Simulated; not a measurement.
System: N-dimethylboranyl-N-methylethanamine, C$_{5}$H$_{14}$BN (charge 0, singlet). 
Coordinates optimised at B3LYP-D3(BJ)/def2-TZVP:
```
N
B 1 1.4064
C 1 1.4548 2 123.59
H 3 1.0854 1 110.79 2 -3.06
H 3 1.0943 4 107.84 1 121.84
H 3 1.0955 4 108.40 5 116.19
C 1 1.4626 2 123.83 3 -177.92
H 7 1.0882 1 109.19 2 -29.79
H 7 1.0946 8 106.42 1 116.69
C 7 1.5263 8 109.70 9 118.64
H 10 1.0911 7 110.36 8 59.85
H 10 1.0914 11 108.00 7 -122.04
H 10 1.0922 11 108.35 12 -116.57
C 2 1.5836 1 121.88 3 177.09
H 14 1.0898 2 116.92 1 -7.98
H 14 1.0950 15 107.50 8 149.91
H 14 1.0963 15 107.56 16 112.88
C 2 1.5896 1 120.50 3 -2.61
H 18 1.0915 2 111.73 1 -172.07
H 18 1.0938 19 107.36 2 -124.46
H 18 1.0958 19 106.75 20 -113.66
```
Charge 0, spin multiplicity 1.

Quantity: vertical ionisation energy (to the doublet state of charge +1; each state is the SCF solution reached for its spin), in eV. Correlated levels leave the core frozen unless marked. UHF or UKS for open shells. Spin-orbit coupling is left out. Non-relativistic. 

| level | program | vertical ionisation energy (eV) |
|---|---|---|
| HF/aug-cc-pVDZ | unnamed code | 7.52 |
| HF/aug-cc-pVTZ | unnamed code | 7.54 |
| SVWN5/def2-TZVPD | unnamed code | 8.76 |
| PBE/def2-TZVPD | unnamed code | 8.57 |
| r2SCAN/def2-TZVPD | unnamed code | 8.54 |
| B3LYP/def2-TZVPD | unnamed code | 8.72 |
| PBE0/def2-TZVPD | unnamed code | 8.67 |
| CAM-B3LYP/def2-TZVPD | unnamed code | 8.80 |
| wB97M-V/def2-TZVPD | unnamed code | 8.83 |
| B2PLYP/def2-TZVPD | unnamed code | 8.80 |
| MP2/aug-cc-pVDZ | unnamed code | 9.07 |
| RI-MP2/aug-cc-pVTZ | unnamed code | 9.21 |
| CCSD/aug-cc-pVDZ | unnamed code | 8.76 |
| CCSD(T)/aug-cc-pVDZ | unnamed code | 8.83 |
